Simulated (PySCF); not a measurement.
## Spin–spin couplings to the heavy atom in `C(C#C)[AsH2]`, C3H5As

Cartesian coordinates in Å; atom numbers follow the order of the lines, from 1:
```xyz
9

C    -1.902    0.044   -0.692
C    -0.919   -0.268   -0.054
C     0.267   -0.619    0.692
As    1.883    0.480    0.284
H    -2.776    0.313   -1.255
H     0.095   -0.521    1.776
H     0.553   -1.667    0.509
H     1.707    0.405   -1.228
H     1.149    1.814    0.360
```

Calculated values (PySCF integrals, density fitting): indirect couplings, PBE0/pcJ-1 (dyall-v2z on As), isolated molecule, finite nuclei, structure from PBE0-D3(BJ)/def2-SVP.

Non-relativistic values:
| coupling | atoms | J (Hz) |
| --- | --- | --- |
| 1J(75As,13C) | As4 – C3 | -45.9 |
| 1J(75As,1H) | As4 – H8/H9 | 58.8 |
| 2J(75As,13C) | As4 – C2 | -3.1 |
| 2J(75As,1H) | As4 – H6/H7 | 14.7 |
| 3J(75As,13C) | As4 – C1 | -1.8 |
| 4J(75As,1H) | As4 – H5 | 0.7 |

**Question.** What do two-component X2C with spin–orbit coupling give?

**Answer.** 
```
    coupling        atoms  with spin–orbit (Hz)
1J(75As,13C)     As4 – C3                 -60.3
 1J(75As,1H)  As4 – H8/H9                  27.2
2J(75As,13C)     As4 – C2                  -2.0
 2J(75As,1H)  As4 – H6/H7                  19.3
3J(75As,13C)     As4 – C1                  -2.8
 4J(75As,1H)     As4 – H5                   1.5
```

The largest listed coupling, 1J(75As,13C), ends at 1.31 times its non-relativistic value. Equivalent partners are averaged, as under fast rotation. Couplings to strongly quadrupolar nuclei (75As) are seldom resolved in solution.

Time and hardware: of two timed runs behind this (inputs of 9 atoms), the shorter needed 40 s of wall time and the longer 60 s, on one thread of Intel Xeon Platinum 8488C. The hosts were shared, so the times are rough.
